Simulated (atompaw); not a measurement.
# Logarithmic derivatives: uranium, PAW (atompaw)

```
Element                 : U
Generator               : atompaw 4.2.0.5
Type                    : PAW
Functional              : PBE
Relativity              : scalar-relativistic
Frozen core             : [Xe] 4f14 5d10
Valence charge          : 14
Reference configuration : 5f3 6s2 6p6 6d1 7s2 7p0
Partial waves           : 6s (bound); 7s (bound); 6p (bound); 7p (bound, empty); 6d (bound); 6d channel at 2.5 Ry; 5f (bound); 5f channel at 0.35 Ry
Local potential         : ultrasoft scheme with l = 4 at 0 Ry, radius 2.40 bohr
Core correction         : smooth core density matched at 2.70 bohr
Augmentation charge     : besselshape compensation charge, radius 2.15 bohr; PAW radius 3.00 bohr; waves and projectors: bloechl
```

The phase is arctan(r·u′/u) with u = r·R(r), unwrapped; energies in Ry, scanned from -6 to 5 Ry. A pole is an energy at which the radial function vanishes at the test radius. The pseudo phase is shifted by a multiple of π to meet the all-electron one at the reference energy, and phase errors are pseudo minus all-electron; the curves can meet again beyond the range given. Levels narrower than the energy grid can be missing from the lists of poles.

| channel | radius (bohr) | reference energy (Ry) | poles, all-electron | poles, pseudo | unbroken range about the reference energy with phases within 0.05 rad | phase error 1 Ry above the reference energy (rad) |
| --- | --- | --- | --- | --- | --- | --- |
| s | 3.01 | -0.31 | -3.46, 2.53 | -3.46, 2.00, 4.46 | below 1.9 | -0.018 |
| p | 3.01 | -0.08 | -1.46, 4.33 | -1.46, 3.78 | below 4.1 | -0.008 |
| d | 3.01 | -0.17 | 0.89 | 0.89 | the whole range | -0.000 |
| f | 3.01 | -0.25 | -0.12, 3.97 | -0.12, 4.33 | below 1.7 | +0.000 |

Phases in the d channel:

```json
{"E (Ry)": "-6.00", "all-electron": "1.431", "pseudo": "1.431"}
{"E (Ry)": "-5.52", "all-electron": "1.424", "pseudo": "1.424"}
{"E (Ry)": "-5.04", "all-electron": "1.417", "pseudo": "1.417"}
{"E (Ry)": "-4.56", "all-electron": "1.408", "pseudo": "1.408"}
{"E (Ry)": "-4.08", "all-electron": "1.398", "pseudo": "1.397"}
{"E (Ry)": "-3.60", "all-electron": "1.385", "pseudo": "1.385"}
{"E (Ry)": "-3.12", "all-electron": "1.368", "pseudo": "1.368"}
{"E (Ry)": "-2.64", "all-electron": "1.347", "pseudo": "1.346"}
{"E (Ry)": "-2.16", "all-electron": "1.316", "pseudo": "1.315"}
{"E (Ry)": "-1.68", "all-electron": "1.267", "pseudo": "1.267"}
{"E (Ry)": "-1.20", "all-electron": "1.177", "pseudo": "1.177"}
{"E (Ry)": "-0.72", "all-electron": "0.936", "pseudo": "0.936"}
{"E (Ry)": "-0.24", "all-electron": "-0.255", "pseudo": "-0.255"}
{"E (Ry)": "0.24", "all-electron": "-1.303", "pseudo": "-1.304"}
{"E (Ry)": "0.72", "all-electron": "-1.528", "pseudo": "-1.528"}
{"E (Ry)": "1.20", "all-electron": "-1.630", "pseudo": "-1.630"}
{"E (Ry)": "1.68", "all-electron": "-1.707", "pseudo": "-1.707"}
{"E (Ry)": "2.16", "all-electron": "-1.792", "pseudo": "-1.792"}
{"E (Ry)": "2.64", "all-electron": "-1.924", "pseudo": "-1.924"}
{"E (Ry)": "3.12", "all-electron": "-2.241", "pseudo": "-2.243"}
{"E (Ry)": "3.60", "all-electron": "-3.302", "pseudo": "-3.326"}
{"E (Ry)": "4.08", "all-electron": "-4.188", "pseudo": "-4.206"}
{"E (Ry)": "4.56", "all-electron": "-4.443", "pseudo": "-4.457"}
```

Timing: the atompaw run behind this took 11 s (wall time) on one thread (processor not recorded).
